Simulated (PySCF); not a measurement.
Compound: C₆H₆FS₂ (charge -1).
Numbering: `[CH3:1][c:2]1[s:3][c:4]([S-:5])[c:6]([CH3:7])[c:8]1[F:9]`

Cartesian coordinates in Å at the GFN2-xTB level; atoms count from 1:
```
atom  x, y, z in Å
C1    -2.7081    0.3644    0.2123
C2    -1.2391    0.4647   -0.0098
S3    -0.4888    1.9164   -0.6294
C4     1.1464    1.1890   -0.5754
S5     2.5080    2.0365   -1.0579
C6     1.0540   -0.1017   -0.0973
C7     2.2323   -1.0058    0.0771
C8    -0.2724   -0.4666    0.2034
F9    -0.5805   -1.7120    0.6858
H10   -3.0380    1.0625    0.9855
H11   -2.9582   -0.6484    0.5255
H12   -3.2555    0.5975   -0.7029
H13    3.1034   -0.5323   -0.3707
H14    2.0555   -1.9699   -0.4040
H15    2.4365   -1.1864    1.1358
```

Probes without a nucleus sit at each ring's centroid and 1 Å off its mean plane on both sides; NICS is minus the shielding there, NICSzz its component along the normal. Level: GIAO PBE0/pcSseg-1 (PySCF, non-relativistic, gas phase) on the GFN2-xTB geometry, one conformer.

Ring bond lengths (Å), with Mayer bond orders in brackets: C2–S3 1.748 (1.05), S3–C4 1.790 (1.05), C4–C6 1.380 (1.40), C6–C8 1.408 (1.22), C8–C2 1.359 (1.53).

What do the NICS probes read (ppm)?

| ring | type | NICS(0) | NICS(1), two faces | NICS(1)zz, two faces | rms pucker (Å) | centre to ring atoms, mean (Å) |
| --- | --- | --- | --- | --- | --- | --- |
| C2–S3–C4–C6–C8 | 5-membered ring with S; formal bonds all aromatic | -11.1 | -7.7 / -7.6 | -13.1 / -12.9 | 0.00 | 1.30 |

What can be read from them?

- C2–S3–C4–C6–C8: mean NICS(1)zz -13.0 ppm, shielded.

And the bond-length index? HOMA = 1 − mean of α(R − Ropt)² over the ring bonds, with Krygowski's 1993 parameters (CC: Ropt 1.388 Å, α 257.7 Å⁻²; CS: Ropt 1.677 Å, α 94.09 Å⁻²).

- C2–S3–C4–C6–C8: HOMA 0.60; the largest term is that of S3–C4, α(R − Ropt)² = 1.21.

What are the shieldings of the ring atoms and their hydrogens in the same run (means over atoms taken as equivalent)?

| atoms | environment | σ isotropic (ppm) | principal values of the symmetric part, first atom (ppm) |
| --- | --- | --- | --- |
| C2 | substituted aromatic carbon | 90.5 | 36.9, 98.8, 135.7 |
| S3 | thiophene-type sulfur | 291.0 | 36.0, 374.5, 462.4 |
| C4 | substituted aromatic carbon | 7.6 | -70.1, 1.4, 91.6 |
| C6 | substituted aromatic carbon | 75.7 | 5.5, 83.0, 138.5 |
| C8 | aromatic C–F carbon | 24.0 | -39.4, 54.9, 56.6 |

Cost: a run of the PBE0/pcSseg-1 NMR shielding calculation behind this (15 atoms in its input) took 35 s on one thread of Intel Xeon at 2.6 GHz, with a peak memory of 0.87 GiB. The host was shared with other jobs.
